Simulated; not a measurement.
CH₄ClO₂Si, SMILES `[CH2][Si](O)(O)Cl` radical, relaxed with UKS PBE-D4/def2-SVP from a rough embedded geometry. The force threshold is 0.03 eV/Å; the program also tests the step.

Total charge 0; spin multiplicity 2.

Start:

```xyz
9

C     0.449    1.382   -0.345
Si   -0.153   -0.175    0.114
O    -1.030   -0.164    1.497
O     0.892   -1.391    0.115
Cl   -1.421   -0.663   -1.400
H     1.565    1.620   -0.223
H    -0.173    2.173   -0.744
H    -1.399   -1.050    1.718
H     1.270   -1.731   -0.731
```

```json
{"step": "1", "energy (eV)": "-25573.2898", "largest force (eV/Å)": "2.768", "largest move (Å)": "0.000"}
{"step": "2", "energy (eV)": "-25573.6433", "largest force (eV/Å)": "1.375", "largest move (Å)": "0.174"}
{"step": "3", "energy (eV)": "-25573.6517", "largest force (eV/Å)": "1.570", "largest move (Å)": "0.132"}
{"step": "4", "energy (eV)": "-25573.7027", "largest force (eV/Å)": "0.280", "largest move (Å)": "0.124"}
{"step": "5", "energy (eV)": "-25573.7043", "largest force (eV/Å)": "0.202", "largest move (Å)": "0.161"}
{"step": "6 (rejected)", "energy (eV)": "-25573.7031", "largest force (eV/Å)": "0.263", "largest move (Å)": "0.051"}
{"step": "7", "energy (eV)": "-25573.7109", "largest force (eV/Å)": "0.073", "largest move (Å)": "0.025"}
{"step": "8", "energy (eV)": "-25573.7124", "largest force (eV/Å)": "0.015", "largest move (Å)": "0.024"}
```

End:

```xyz
9

C     0.477    1.449   -0.330
Si   -0.209   -0.219    0.028
O    -1.006   -0.173    1.485
O     0.954   -1.415    0.126
Cl   -1.524   -0.727   -1.523
H     1.513    1.714   -0.059
H    -0.107    2.242   -0.824
H    -1.294   -1.042    1.818
H     1.196   -1.830   -0.720
```

Hardware: 2 threads of an AMD EPYC 7R13 on a shared host. Wall time 17 s, peak host memory 0.21 GiB.
